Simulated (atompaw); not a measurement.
## Building the PAW (atompaw) potential for molybdenum (Mo) (LDA (PW92), scalar-relativistic).

Input for atompaw 4.2.0.5:

```
Mo 42
LDA-PW scalarrelativistic loggrid 1500 logderivrange -5 5 251
5 5 4 0 0 0
5 0 1
5 1 0
4 2 5
0 0 0
c
c
c
c
v
c
c
v
v
c
v
2
2.30 2.05 2.25 1.90
y
3.05
n
n
y
0.15
n
custom rrkj vanderbiltortho gaussian
bessel
2.30
2.30
1.95
2.20
1.55
2.30
PWSCFOUT
UPFDX 0.0125d0 UPFXMIN -7.d0 UPFZMESH 42.d0
END
```

Command:

```bash
atompaw < Mo.input > Mo.log
```

Resulting log (summary file):

```
[... start of the log left out ...]
   Valence                  :     -315.40394026962360

 PAW parameters:
       lmax =            2
         rc =    2.3028708034277985
        irc =         1087
   rc_shape =    2.0595189634594719
    rc_vloc =    2.2636406620180112
    rc_core =    1.9062767211501774
   Vloc: truncated form - Vps(r)=A.sin(qr)/r for r<rc
   Projector type: RRKJ pseudization + Vanderbilt ortho.
   Gaussian compensation charge shape with gausstol =   1.0000E-04

 Number of basis functions     6
 No.   n  nodes  l      Energy         Cp coeff         Occ
  1    5    4    0   -0.3176611E+00 -0.5360578E+00  0.1000000E+01
  2  999    5    0    0.3050000E+01  0.8144555E-01  0.0000000E+00
  3    4    2    1   -0.2836301E+01 -0.7486700E+00  0.6000000E+01
  4    5    3    1   -0.8531929E-01 -0.2840810E+01  0.0000000E+00
  5    4    1    2   -0.2890487E+00 -0.4581858E+01  0.5000000E+01
  6  999    2    2    0.1500000E+00 -0.6704206E+00  0.0000000E+00

 Eigenvalues of overlap operator (in the basis of projectors):
    1       -3.19123111E-03
    2        2.59261145E-02
    3        1.46882081E-01
    4        4.55858357E-01
    5        3.83150391E+01
    6        4.32922435E+02

The overlap operator has at least one negative eigenvalue!
It might be not positive definite...
Program is stopping.
This probably means that your projectors are too similar
or that your PAW basis is incomplete.
Advice: try to change your input parameters (f.i. : reference energies).
```

The run stopped because the overlap operator built from these waves and projectors is not positive definite.

The run took about 3.3 s on one core of a shared server CPU.
